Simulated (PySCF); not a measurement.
## Electron correlation in Si(3+) (silicon, charge +3)

[Ne] 3s1, 2S determinant. Calculation: PySCF 2.14, in def2-QZVPPD (10s6p5d2f1g, 76 functions); the non-relativistic Hamiltonian (point nucleus). Frozen: 1s2; 9 electrons correlated.

```json
{"level": "CCSD", "correlation energy (mhartree)": "-173.54"}
{"level": "(T)", "correlation energy (mhartree)": "-1.00"}
{"level": "CCSD(T)", "correlation energy (mhartree)": "-174.54"}
```

Diagnostics: T1 = 0.0029, D1 = 0.0076, largest double amplitude 0.008.

Cost of the coupled-cluster step: about 11 core-seconds, for 9 correlated electrons.

This basis was not built for core-valence correlation, so the inner-shell part is incomplete.
